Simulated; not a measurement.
Reaction (formal exchange of groups at the Si–C bond): `C=C[SiH](O)I` + `BC` → `CB[SiH](O)I` + `C=C`

Program: an electronic-structure code. Geometries: PBE0-D4/def2-TZVP. ΔE: electronic, gas phase. CBS: MP2 limit from def2 TZ/QZ plus the TZ coupled-cluster correction, frozen cores. This one scheme is used for every species. Functionals use def2-TZVPP. Elements past krypton have def2 core potentials. For I outer-core shells are correlated without core-valence functions, which leaves a few kJ/mol of doubt a bond. One conformer a species, not always the lowest.

`C=C[SiH](O)I`:

Cartesian coordinates in Å:
```
C 1.522 0.459 -0.593
C 0.285 0.887 -0.357
Si -0.926 -0.109 0.620
O -0.344 -1.591 0.999
I -2.962 -0.316 -0.741
H 2.236 1.042 -1.167
H 1.874 -0.497 -0.216
H -0.026 1.853 -0.752
H -1.313 0.533 1.893
H -0.345 -2.261 0.314
```

`BC`:

```xyz
7

B    -0.757    0.445   -0.042
C     0.600   -0.288    0.088
H    -1.707    0.100    0.603
H    -0.906    1.328   -0.838
H     0.775   -0.776    1.049
H     0.521   -1.104   -0.653
H     1.474    0.296   -0.207
```

`CB[SiH](O)I`:

```xyz
11

C    -1.474    0.666   -0.675
B    -0.784   -0.579   -0.055
Si    1.057   -0.534    0.670
O     1.626    0.958    1.042
I     1.892   -1.320   -1.543
H    -2.080    0.439   -1.555
H    -0.822    1.516   -0.878
H    -2.187    0.993    0.101
H    -1.330   -1.647   -0.053
H     1.557   -1.537    1.646
H     2.545    1.044    1.299
```

`C=C`:

Z-matrix (Å, degrees):
```
C
C 1 1.323
H 1 1.085 2 121.7
H 1 1.085 2 121.7 3 -180.0
H 2 1.085 1 121.7 3 -0.0
H 2 1.085 1 121.7 3 -180.0
```

Q: Is it downhill or uphill in electronic energy at CCSD(T)/CBS, and by how much? (An estimate is asked.)

A: Computed: Uphill: ΔE = +4.1 kcal/mol.

Q: What do these levels give: PBE-D4, r2SCAN-D4, PBE0-D4, ωB97X-V, B2PLYP, PBE, r2SCAN, PBE0, SCS-MP2/def2-TZVPP, CCSD(T)/def2-TZVPP, HF/def2-QZVPP, HF/CBS(def2)? (Estimate.)

A: the program gave: PBE-D4 0.6, r2SCAN-D4 2.8, PBE0-D4 2.2, ωB97X-V 4.4, B2PLYP 4.5, PBE 0.6, r2SCAN 2.9, PBE0 2.3, SCS-MP2/def2-TZVPP 5.9, CCSD(T)/def2-TZVPP 4.1, HF/def2-QZVPP 7.8, HF/CBS(def2) 7.8 kcal/mol.

Largest T1 diagnostic among the species: 0.011.

From PBE to PBE0 (25 % exact exchange), in def2-TZVPP and without D4, ΔE moves by +1.7 kcal/mol. In def2-TZVPP, CCSD(T) changes the Hartree–Fock value by −3.5 kcal/mol (the triples alone add −0.5 kcal/mol) and MP2 changes it by −2.0 kcal/mol.

Wall times of runs on species here (6 to 11 atoms): PBE-D4/def2-TZVPP single point (4 runs), 0.65 to 2.5 s each on 2 to 4 threads; r2SCAN-D4/def2-TZVPP single point (4 runs), 1.1 to 4.8 s each on 2 to 4 threads; wB97X-V/def2-TZVPP single point (4 runs), 1.5 to 8.5 s each on 2 to 4 threads; MP2/def2-QZVPP single point (2 runs), 20 to 22 s each on 4 threads; PBE0-D4/def2-TZVP relaxation (4 runs), 2.9 to 52 s each on 2 to 4 threads; CCSD(T)/def2-TZVPP single point (4 runs), 2.7 s to 4.7 min each on 2 to 4 threads. They ran on AMD EPYC 7R13 or Arm Neoverse V2 (where recorded). Some hosts were shared, so the times are rough. The program was a development build.
